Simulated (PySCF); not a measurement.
This PySCF input asks for the NMR shieldings of `C(C[N](C)[GeH3])(F)(F)F`, C3H8F3GeN; the geometry comes from GFN2-xTB.

```python
import basis_set_exchange as bse
import numpy as np
from pyscf import gto, dft
from pyscf.prop import nmr

atoms = """
C     0.383059    1.727959    0.160276
N     0.624093    0.351652   -0.230421
Ge    1.416401   -0.782943    0.977886
C    -0.354961   -0.197312   -1.118049
C    -1.569314   -0.774081   -0.397860
F    -2.234638    0.122889    0.339553
F    -2.456580   -1.313238   -1.245024
F    -1.198459   -1.756292    0.450321
H    -0.533218    1.863692    0.743351
H     0.325334    2.358808   -0.730468
H     1.226804    2.057457    0.765846
H     2.690794   -0.079907    1.322883
H     0.642740   -1.050304    2.235942
H     1.659909   -2.041102    0.214567
H    -0.712021    0.556321   -1.827450
H     0.082460   -1.034654   -1.672764
"""
names = dict.fromkeys(["C", "N", "Ge", "F", "H"], "pcSseg-1")
basis = {el: gto.basis.parse(bse.get_basis(n, elements=[el], fmt="nwchem")) for el, n in names.items()}
mol = gto.M(atom=atoms, basis=basis, charge=0, verbose=0)
mf = dft.RKS(mol, xc="PBE0")
mf.grids.level = 2
mf.grids.alignment = dft.numint.BLKSIZE   # the property module wants whole blocks of grid points
mf.conv_tol = 1e-9
mf.kernel()

calc = nmr.RKS(mf)   # GIAO
C = mf.mo_coeff
Co = C[:, mf.mo_occ > 0]
resp = mf.gen_response(singlet=True, hermi=2)
def vind(x):   # induced exchange potential for any number of trial vectors
    d = np.einsum("pi,xij,qj->xpq", C, 2 * x.reshape(-1, C.shape[1], Co.shape[1]), Co, optimize=True)
    return np.einsum("xpq,pi,qj->xij", resp(d - d.transpose(0, 2, 1)), C, Co, optimize=True).ravel()
mo1, _ = nmr.rhf.solve_mo1(calc, with_cphf=vind)
sigma = calc.kernel(mo1)
for i, s in enumerate(sigma):   # ppm
    w = np.linalg.eigvalsh((s + s.T) / 2)
    print("%2d %-2s iso %8.1f  s11 %8.1f  s22 %8.1f  s33 %8.1f" % (i, mol.atom_pure_symbol(i), w.mean(), *w))
```

Problem. What are the results?

Solution. 
```
 0 C  iso    143.8  s11    118.9  s22    126.5  s33    186.1
 1 N  iso    257.0  s11    215.8  s22    269.9  s33    285.3
 2 Ge iso   1444.3  s11   1321.4  s22   1368.4  s33   1643.0
 3 C  iso    126.8  s11    107.0  s22    119.7  s33    153.6
 4 C  iso     50.3  s11     42.0  s22     51.0  s33     57.9
 5 F  iso    261.9  s11    183.9  s22    262.1  s33    339.8
 6 F  iso    256.6  s11    170.1  s22    258.7  s33    340.9
 7 F  iso    252.8  s11    170.2  s22    260.2  s33    328.1
 8 H  iso     28.6  s11     23.1  s22     27.7  s33     34.9
 9 H  iso     29.1  s11     24.6  s22     26.1  s33     36.6
10 H  iso     29.0  s11     23.7  s22     27.2  s33     36.2
11 H  iso     27.5  s11     20.3  s22     22.9  s33     39.4
12 H  iso     26.9  s11     19.8  s22     23.4  s33     37.5
13 H  iso     27.5  s11     20.9  s22     23.3  s33     38.1
14 H  iso     28.6  s11     24.3  s22     28.0  s33     33.5
15 H  iso     28.3  s11     23.5  s22     27.5  s33     33.8
```

These numbers come from an equivalent density-fitted implementation of the same equations, which agrees with the script to about 0.01 ppm for H and up to a few tenths of a ppm for heavy atoms, so last digits may differ.

Relativistic effects, spin–orbit coupling among them, are left out; they matter for Ge and for the light atoms bonded to it.

Size and cost of the density-fitted run: 200 basis functions, 66 s wall time on 1 thread of an Arm Neoverse N1, shared host; peak memory 0.85 GiB.
